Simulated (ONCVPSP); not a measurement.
## Pseudopotential generation for Ir: ONCV, PBE, fully relativistic.

ONCVPSP 4.0.1 input, shortened (lines: element, Z, core and valence counts, functional; n l f; lmax; l rc ep ncon nbas qcut; lloc lpopt rc5 dvloc0; l nproj debl; icmod fcfact rcfact), PBE, fully relativistic:

```
  Ir 77.00   11    3        4      upf
    1    0    2.00
    2    0    2.00
    2    1    6.00
    3    0    2.00
    3    1    6.00
    3    2   10.00
    4    0    2.00
    4    1    6.00
    4    2   10.00
    4    3   14.00
    5    0    2.00
    5    1    6.00
    5    2    7.00
    6    0    1.75
    3
    0    2.15    0.00    4    7    3.30
    1    1.25    0.00    3    6    5.70
    2    2.35    0.00    4    9    8.10
    3    1.85    0.24    3    8    5.50
    4    5    1.10   -1.00
    0    2    2.30
    1    3    1.50
    2    2    0.60
    3    1    2.90
    3    4.75    1.45
```

Open shells are filled in proportion to 2j + 1.

All-electron outer shells of the reference configuration (PBE, scalar-relativistic, ld1.x):

```json
{"shell": "4f", "level (eV)": "-64.15", "outermost node (bohr)": "–", "outermost maximum (bohr)": "0.39"}
{"shell": "5p", "level (eV)": "-56.67", "outermost node (bohr)": "0.54", "outermost maximum (bohr)": "1.01"}
{"shell": "5d", "level (eV)": "-9.09", "outermost node (bohr)": "0.59", "outermost maximum (bohr)": "1.29"}
{"shell": "6s", "level (eV)": "-8.06", "outermost node (bohr)": "1.17", "outermost maximum (bohr)": "2.38"}
```

(1) Does the generator finish with these settings?

## Answers

(1) No. ONCVPSP 4.0.1 stopped with "ERROR pspot: first pseudo wave function has node, program will stop": the optimised pseudo-wave of the first projector has a node, so the radial equation cannot be inverted for a potential. It happened in the s channel.

Time and hardware: the ONCVPSP run behind this lasted 0.3 s of wall time on one thread (processor not recorded).
